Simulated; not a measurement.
Am84+, configuration [Ne] 3s1.

All-electron calculation, scalar-relativistic Kohn-Sham, exchange-only LDA, spin-polarised, spherical densities, point nucleus; open shells are filled with parallel spins first (spin-orbit coupling, left out, can overturn this in heavy ions). Program: a radial shooting solver on a logarithmic mesh with Libxc functionals.

Energy parts (hartree):
total: -19994.6797
kinetic: 25448.6946
electron-nucleus: -46466.6224
Hartree: 1204.6080
exchange: -181.3600

Orbitals (lengths in bohr, moments of r in powers of bohr; r(90%) holds 90 % of the orbital's charge):
\begin{tabular}{lrrrrrr}
orbital & occ. & eigenvalue (hartree) & <r^4> & <r^2> & <1/r> & r(90%) \\ \hline
1s up & 1 & -4936.443 & 1.635e-07 & 0.0002379 & 130.7 & 0.0241 \\
1s down & 1 & -4936.147 & 1.635e-07 & 0.0002379 & 130.7 & 0.0241 \\
2s up & 1 & -1178.507 & 0.00002085 & 0.003458 & 31.17 & 0.0842 \\
2s down & 1 & -1178.228 & 0.00002081 & 0.003456 & 31.18 & 0.0841 \\
2p up & 3 & -1022.986 & 0.00001916 & 0.003116 & 25.50 & 0.0824 \\
2p down & 3 & -1022.721 & 0.00001911 & 0.003113 & 25.51 & 0.0824 \\
3s up & 1 & -484.0782 & 0.0005596 & 0.01950 & 12.43 & 0.191 \\
3s down & 0 & -482.3738 & 0.0005592 & 0.01949 & 12.44 & 0.190 \\
3p up & 0 & -439.1914 & 0.0006216 & 0.02025 & 10.82 & 0.196 \\
3p down & 0 & -437.5158 & 0.0006214 & 0.02023 & 10.83 & 0.196 \\
4s up & 0 & -259.4638 & 0.006093 & 0.06653 & 6.566 & 0.343 \\
4s down & 0 & -258.5710 & 0.006149 & 0.06685 & 6.542 & 0.344 \\
\end{tabular}

The highest occupied level is 3s up at -13172.4 eV. The density falls to 0.001 e/bohr^3 at r = 0.38 bohr. Summed over all electrons, <r^2> = 0.04558 bohr^2, which gives a Langevin (diamagnetic) susceptibility term of -0.0361 x 10^-6 cm^3/mol.

Run time: the calculation behind this needed 0.11 s on one thread (processor not recorded).
